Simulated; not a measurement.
Species: Db XII. Configuration: [Rn] 5f7.75 6f0.25 (fractional occupations, a model configuration). Method: scalar-relativistic Kohn-Sham, LDA (Slater exchange, Perdew-Wang correlation), spin-polarised, spherical densities, finite nucleus; open shells are filled with parallel spins first (spin-orbit coupling, left out, can overturn this in heavy ions); Fermi nuclear charge, rms radius 5.96 fm (estimated from 0.836 A^(1/3) + 0.57 fm); computed with a radial shooting solver on a logarithmic mesh with Libxc functionals.

X-ray form factor f0, the Fourier transform of the density (f0(0) = 94):

sin(theta)/lambda (1/angstrom),f0 (electrons)
0.05,93.465
0.1,91.908
0.15,89.463
0.2,86.324
0.25,82.712
0.3,78.843
0.4,71.045
0.5,63.925
0.6,57.841
0.8,48.445
1,41.518
1.25,34.959
1.5,29.866
2,22.113

Timing: the run behind this took 0.33 s (wall time) on one thread (processor not recorded).
